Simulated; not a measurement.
Reactions of BClH4Si (`B[SiH2]Cl`).

Isolated molecules relaxed with PBE0-D4/def2-TZVP; ΔE leaves out vibrations. CCSD(T)/CBS is the MP2 limit (def2-TZVPP, def2-QZVPP) plus CCSD(T) − MP2 in def2-TZVPP, frozen cores. This one scheme is used for every species. For Br, Ga outer-core shells are correlated without core-valence functions, which leaves a few kJ/mol of doubt a bond. Scalar relativity is left out up to krypton. One conformer a species, not always the lowest.

Order these by ΔE at CCSD(T)/CBS, lowest first. (Best estimate.)
A. `B[SiH2]Cl` + `N[SiH2]F` → `B[SiH2]N[SiH2]F` + HCl
B. `B[SiH2]Cl` + `[SiH3][SiH2]N[SiH2]Cl` → `BN([SiH2][SiH3])[SiH2]Cl` + `[SiH3]Cl`
C. `B[SiH2]Cl` + `FCS` → `FCS[SiH2]Cl` + BH₃
D. `B[SiH2]Cl` + `C=CN(C)[SiH2]Cl` → `BN(C)[SiH2]Cl` + `C=C[SiH2]Cl`
E. `B[SiH2]Cl` + `[CH3][AlH][CH2][GaH2]` → `B[SiH2][CH2][AlH][CH3]` + `[Cl][GaH2]`
F. `B[SiH2]Cl` + `[SiH3][CH2][AlH][Br]` → `[BH2][AlH][CH2][SiH3]` + `Cl[SiH2]Br`
G. `B[SiH2]Cl` + `O=C(O)O[SiH3]` → `B[SiH]([SiH3])Cl` + `O=C(O)O`
H. `B[SiH2]Cl` + `B[O][AlH][OH]` → `BO[SiH2]B` + `[OH][AlH][Cl]`

D (-194.0 kJ/mol), B (-145.4 kJ/mol), C (-76.5 kJ/mol), E (-27.7 kJ/mol), H (-16.1 kJ/mol), A (+48.5 kJ/mol), G (+74.7 kJ/mol), F (+90.4 kJ/mol).

Largest T1 diagnostic: 0.014, for `O=C(O)O`.

Wall-clock times of runs on species here: PBE0-D4/def2-TZVP vibrational analysis (21 runs), 1.5 s to 6.3 min each. They ran on 2 to 4 threads of various AMD EPYC, Arm Neoverse and Intel Xeon processors (where recorded), plus one NVIDIA H100 GPU for 2 of the runs. Some shared hosts and GPUs; development build.
